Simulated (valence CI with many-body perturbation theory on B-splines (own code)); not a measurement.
# Forbidden lines of Bh XXVI

Method: relativistic CI+MBPT: four valence electrons over a frozen Dirac-Fock core [Xe] 4f14 5d10, a basis of 8 s, 8 p, 9 d, 9 f, 6 g, 3 h, 2 i functions for each j, with the one-electron correlation potential Σ1, the two-electron term Σ2, the three-electron term Σ3, Breit, model QED; selected CI, second order for the rest (own B-spline code, finite nucleus).

No measured spectrum was set against this ion. As an estimate, terms of the open shell hold to a few per cent of their energy, and close levels can change places; configurations with another count of f electrons can be misplaced by thousands of cm⁻¹. Core correlation moves these levels by up to 21000 cm⁻¹, and in measured spectra 5 to 20 % of such shifts remained as error; rates that hang on mixing are uncertain with them. The start configuration was taken from a lighter ion of the sequence.

Lines 1 to 50 of 86 in falling wavelength, among levels below 134570 cm⁻¹, chosen from the decays that carry over 1 % of a level's rate. Wavelengths and rates use the calculated energies, so an error of 2000 cm⁻¹ moves a line at 11450 Å by 23 % and its rate by three times that or more. Electric multipoles are in the length gauge, E1 and E2 with the static RPA response of the core. Weak lines are less certain than strong ones. Lines between different terms over intervals too small for the method are left out, as are lines whose strength nearly cancels. Where a level lies close to another of its J and parity, the split of strength between their lines is uncertain. The highest levels of a list are the least certain.

Levels are named by their leading jj configuration (3d3/2^4 stands for four electrons in 3d with j = 3/2), which in mixed levels can hold well under half, so a name can repeat and another be missing. Letters in brackets count levels of one name in rising energy.

```tsv
λ vac (Å)	Upper	Lower	Type	A (s⁻¹)	Branch %
11450	(5f5/2^2 5f7/2 6s) J=0	(5f5/2^2 5f7/2 6s) J=1 [a]	M1	2.94e+01	2.8
9074	(5f5/2^3 6s) J=5	(5f5/2^3 6s) J=4	M1	4.38e+01	18.0
7620	(5f5/2^2 5f7/2 6s) J=7 [b]	(5f5/2^2 5f7/2 6s) J=6 [b]	M1	8.84e+00	1.5
7580	(5f5/2^2 5f7/2 6s) J=8	(5f5/2^2 5f7/2 6s) J=7 [a]	M1	5.07e+01	100.0
7431	(5f5/2^2 6s^2) J=2	(5f5/2^2 6s^2) J=4	E2	1.63e-03	100.0
6450	(5f5/2^3 5f7/2) J=6	(5f5/2^3 5f7/2) J=5	M1	1.22e+02	2.9
5158	(5f5/2 5f7/2 6s^2) J=2	(5f5/2 5f7/2 6s^2) J=3	M1	5.67e+01	1.4
5134	(5f5/2^2 5f7/2 6s) J=7 [a]	(5f5/2^2 5f7/2 6s) J=6 [a]	M1	2.80e+02	98.5
4733	(5f5/2^2 5f7/2 6s) J=7 [b]	(5f5/2^2 5f7/2 6s) J=7 [a]	M1	1.54e+01	2.6
4200	(5f5/2^2 5f7/2 6s) J=6 [b]	(5f5/2^2 5f7/2 6s) J=5 [a]	M1	7.04e+01	2.5
4043	(5f5/2 5f7/2 6s^2) J=6	(5f5/2 5f7/2 6s^2) J=5	M1	1.74e+02	24.6
3850	(5f5/2 5f7/2^2 6s) J=8	(5f5/2^2 5f7/2 6s) J=7 [b]	M1	1.40e+02	9.0
3670	(5f5/2 5f7/2^2 6s) J=7	(5f5/2^2 5f7/2 6s) J=6 [b]	M1	7.99e+01	1.5
3329	(5f5/2^3 5f7/2) J=1	(5f5/2^4) J=2	M1	6.41e+02	1.4
3274	(5f5/2^2 5f7/2 6s) J=4 [c]	(5f5/2^3 6s) J=3	M1	8.28e+02	10.0
3206	(5f5/2^2 5f7/2 6s) J=2 [a]	(5f5/2^3 6s) J=2 [a]	M1	2.03e+02	2.7
3111	(5f5/2^2 5f7/2 6s) J=3 [a]	(5f5/2^3 6s) J=2 [a]	M1	4.45e+02	4.2
3085	(5f5/2 5f7/2 6s^2) J=1	(5f5/2^2 6s^2) J=0	M1	4.82e+02	4.6
3044	(5f5/2 5f7/2^2 6s) J=6 [a]	(5f5/2^2 5f7/2 6s) J=6 [b]	M1	2.24e+02	4.9
3042	(5f5/2 5f7/2^2 6s) J=5	(5f5/2^2 5f7/2 6s) J=4 [c]	M1	4.14e+02	1.4
2949	(5f5/2 5f7/2^2 6s) J=8	(5f5/2^2 5f7/2 6s) J=8	M1	6.12e+02	39.3
2948	(5f7/2^2 6s^2) J=6	(5f5/2 5f7/2 6s^2) J=6	M1	3.08e+02	6.3
2915	(5f5/2^3 5f7/2) J=5	(5f5/2^4) J=4	M1	1.68e+03	42.9
2907	(5f5/2^2 5f7/2 6s) J=6 [a]	(5f5/2^3 6s) J=5	M1	1.76e+03	98.6
2837	(5f5/2 5f7/2^2 6s) J=7	(5f5/2^2 5f7/2 6s) J=7 [a]	M1	3.06e+02	5.9
2789	(5f5/2^2 5f7/2 6s) J=2 [a]	(5f5/2^3 6s) J=1	M1	5.41e+02	7.3
2740	(5f5/2 5f7/2^2 6s) J=5	(5f5/2^2 5f7/2 6s) J=4 [b]	M1	3.10e+02	1.0
2714	(5f5/2^2 6s^2) J=0	(5f5/2^2 6s^2) J=2	E2	9.70e-01	1.0
2626	(5f5/2^2 5f7/2 6s) J=5 [a]	(5f5/2^3 6s) J=5	M1	5.98e+01	2.7
2568	(5f5/2^3 5f7/2) J=3 [b]	(5f5/2^4) J=2	M1	1.63e+03	2.0
2475	(5f5/2 5f7/2 6s^2) J=3	(5f5/2^2 6s^2) J=2	M1	1.23e+03	82.1
2463	(5f5/2^2 5f7/2 6s) J=7 [b]	(5f5/2^2 5f7/2 6s) J=6 [a]	M1	8.65e+01	14.5
2427	(5f5/2 5f7/2^2 6s) J=6 [a]	(5f5/2^2 5f7/2 6s) J=5 [b]	M1	1.47e+02	3.2
2389	(5f7/2^2 6s^2) J=2	(5f5/2 5f7/2 6s^2) J=1	M1	4.81e+02	2.5
2376	(5f5/2 5f7/2^2 6s) J=4 [b]	(5f5/2^2 5f7/2 6s) J=3 [b]	M1	6.71e+02	1.6
2356	(5f5/2^2 5f7/2 6s) J=3 [c]	(5f5/2^3 6s) J=2 [b]	M1	6.63e+02	2.0
2295	(5f5/2^3 5f7/2) J=2 [b]	(5f5/2^4) J=2	M1	3.40e+02	1.2
2216	(5f5/2 5f7/2^2 6s) J=5	(5f5/2^2 5f7/2 6s) J=5 [b]	M1	1.18e+03	3.9
2177	(5f5/2 5f7/2 6s^2) J=5	(5f5/2^2 6s^2) J=4	M1	2.09e+03	82.2
2176	(5f5/2^2 5f7/2 6s) J=2 [c]	(5f5/2^3 6s) J=2 [b]	M1	3.19e+02	1.6
2170	(5f5/2^2 5f7/2 6s) J=3 [b]	(5f5/2^3 6s) J=2 [a]	M1	8.87e+02	9.0
2162	(5f5/2^2 5f7/2 6s) J=3 [d]	(5f5/2^3 6s) J=3	M1	5.92e+02	1.4
2140	(5f5/2^3 5f7/2) J=4	(5f5/2^4) J=4	M1	1.52e+03	4.0
2137	(5f5/2^2 5f7/2 6s) J=1 [a]	(5f5/2^3 6s) J=1	M1	1.08e+03	2.2
2123	(5f5/2 5f7/2^2 6s) J=8	(5f5/2^2 5f7/2 6s) J=7 [a]	M1	7.90e+02	50.8
2097	(5f5/2^2 5f7/2 6s) J=1 [b]	(5f5/2^3 6s) J=2 [b]	M1	1.74e+02	1.2
2047	(5f5/2 5f7/2^2 6s) J=4 [a]	(5f5/2^2 5f7/2 6s) J=3 [a]	M1	1.28e+03	2.6
2037	(5f5/2^2 5f7/2 6s) J=5 [a]	(5f5/2^3 6s) J=4	M1	2.04e+03	90.5
2020	(5f7/2^2 6s^2) J=4	(5f5/2 5f7/2 6s^2) J=3	M1	1.42e+03	23.4
2016	(5f7/2^2 6s^2) J=4	(5f5/2 5f7/2 6s^2) J=4	M1	1.19e+03	19.7
```

Cost: the calculation behind this took 8 min on one thread of Arm Neoverse V1. The host was shared with other jobs, which can slow a run.
